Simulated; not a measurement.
Reactions of CH$_{9}$AsSi$_{2}$ (`[SiH3]C[AsH][SiH3]`).

Gas-phase electronic energies from the program, PBE0-D4/def2-TZVP geometries. CBS: MP2 limit from def2 TZ/QZ plus the TZ coupled-cluster correction, frozen cores. This one scheme is used for every species. DFT in def2-TZVPP. Elements past krypton have def2 core potentials. For As, Sn outer-core shells are correlated without core-valence functions, which leaves a few kJ/mol of doubt a bond. Scalar relativity is left out up to krypton. One conformer a species, not always the lowest.

```csv
reaction,MP2/CBS(def2) (kJ/mol),CCSD/CBS(def2) (kJ/mol),ωB97M-V (kJ/mol),CCSD(T)/CBS(def2) (kJ/mol)
`[SiH3]C[AsH][SiH3]` → `C[AsH][SiH3]` + `[SiH2]`,259,232,231,237
`[SiH3]C[AsH][SiH3]` + `[CH3][Zn][F]` → `[F][Zn][CH2][SiH3]` + `C[AsH][SiH3]`,-3,-5,-5,-5
`[SiH3]C[AsH][SiH3]` + `CC[Si]O` → `CC[Si]O[SiH3]` + `C[AsH][SiH3]`,-92,-96,-92,-92
`[SiH3]C[AsH][SiH3]` + `C[AsH]C` → `C[As](C)[SiH3]` + `[SiH3]C[AsH2]`,-1,0,-1,-1
`[SiH3]C[AsH][SiH3]` + BH₃ → `B[AsH]C[SiH3]` + SiH₄,-4,-5,-5,-6
`[SiH3]C[AsH][SiH3]` + `[NH2][SnH3]` → `[SiH3][NH][SnH3]` + `C[AsH][SiH3]`,-59,-61,-57,-58
`[SiH3]C[AsH][SiH3]` + H₂O → `O[AsH][SiH3]` + `C[SiH3]`,23,14,4,16
`[SiH3]C[AsH][SiH3]` + `NC(O)(O)F` → `OC(O)(F)N[SiH3]` + `C[AsH][SiH3]`,-41,-42,-43,-40
`[SiH3]C[AsH][SiH3]` + `[NH2][Sn][OH]` → `[NH2][Sn][O][SiH3]` + `[SiH3]C[AsH2]`,-83,-87,-84,-84
`[SiH3]C[AsH][SiH3]` + `OCS` → `OCSC[SiH3]` + `[SiH3][AsH2]`,5,4,0,3
```

Largest T1 diagnostic: 0.017, for `[NH2][Sn][OH]`.

Wall times of runs on species here (3 to 13 atoms): PBE0-D4/def2-TZVPP single point (25 runs), 0.2 to 6 s each; wB97M-V/def2-TZVPP single point (25 runs), 0.55 to 20 s each; PBE0-D4/def2-TZVP relaxation (25 runs), 0.8 s to 2.7 min each; CCSD(T)/def2-TZVPP single point (23 runs), 0.3 s to 6.6 min each. They ran on 2 to 4 threads of various AMD EPYC, Arm Neoverse and Intel Xeon processors (where recorded). Some hosts were shared, and the program was a development build.
